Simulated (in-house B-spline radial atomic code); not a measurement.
How numerical settings move a run on Cm²⁺, [Rn] 5f8. Computed with an all-electron radial atomic-structure program (B-spline basis): Dirac-Hartree-Fock, average of configuration, Fermi nucleus of rms radius 5.81532 fm.

Command:
```bash
python run_scf.py task.json out
```
Settings of the sound reference run:
```
Z                96
electrons        94
configuration    [Rn] 5f8
hamiltonian      dirac
method           hf
spin_polarised   False
nucleus          fermi
rms_radius       5.815319
mass_number      247
atomic_mass      247.0704
speed_of_light   137.036
knot_spacing     0.22
spline_order     8
gauss_points     12
box_radius       22.22
max_iterations   70
damping          0.5
damped_steps     3
diis_vectors     10
tolerance        1e-08
start            Thomas-Fermi
```

Cost of the run: 2.8 s on 1 thread of Arm Neoverse N1, with other jobs on the host.

It converges in 11 iterations to -31323.931360 hartree, with 5f7/2 at -22.2596 eV. The other runs change the listed settings, some to values that make no sense; their results aren't properties of the atom or ion. Radii are in bohr (the nuclear one in fm), a minus after a letter asks for a j subshell, and «unchanged» means within 1e-8 hartree. The run stops when the residual is below 10 × tolerance × max(1, Z/10), or a noise floor if that is larger, and the energy moves by less than 1e-8 × √|E| hartree; so very loose and very tight tolerances often act alike.

| changed settings | outcome |
| --- | --- |
| max_iterations = 3 | not converged after 3 iterations, last residual 1.7e-01, last energy +7.68e-01 hartree from the reference |
| speed_of_light = 48.01741 | stopped with error: Z/c is past the critical charge |
| max_iterations = 12 | converged in 11 iterations, energy unchanged |
| tolerance = 1e-13 | converged in 12 iterations, energy unchanged, 5f7/2 level -3.3e-05 eV |
| max_iterations = 60, diis_vectors = 20, start = bare nucleus | converged in 14 iterations, energy unchanged, 5f7/2 level -1.0e-05 eV |
| spline_order = 7 | converged in 11 iterations, energy -2.69e-07 hartree from the reference |
| spline_order = 3 | converged in 11 iterations, energy +1.37e+00 hartree from the reference, 5f7/2 level -8.8e-02 eV |
| spline_order = 5 | converged in 11 iterations, energy +1.15e-03 hartree from the reference, 5f7/2 level -1.3e-04 eV |
| spline_order = 6 | converged in 11 iterations, energy +5.21e-05 hartree from the reference, 5f7/2 level -7.2e-06 eV |
| gauss_points = 6, max_iterations = 5, diis_vectors = 2 | not converged after 5 iterations, last residual 2.0e-02, last energy +1.41e-02 hartree from the reference |
| tolerance = 1e-06 | converged in 10 iterations, energy unchanged, 5f7/2 level +1.0e-03 eV |
| spline_order = 4 | converged in 11 iterations, energy +3.08e-02 hartree from the reference, 5f7/2 level -2.8e-03 eV |

Question: What happens with knot_spacing = 1.4, spline_order = 3, max_iterations = 60, tolerance = 1e-06?

Answer: Converged in 9 iterations, energy +4.29e+03 hartree from the reference, 5f7/2 level -2.3e+02 eV.

Question: What happens with max_iterations = 75, damping = 0, diis_vectors = 20?

Answer: Converged in 13 iterations, energy unchanged, 5f7/2 level -6.7e-05 eV.

Question: What happens with electrons = 95, configuration = [Xe] 4f14 5d10 5f8 6s2 6p7, max_iterations = 75?

Answer: Stopped with error: shell 6p holds at most 6 electrons.

Question: What happens with electrons = 97, configuration = [Rn] 5f8 7s3, max_iterations = 100?

Answer: Stopped with error: shell 7s holds at most 2 electrons.
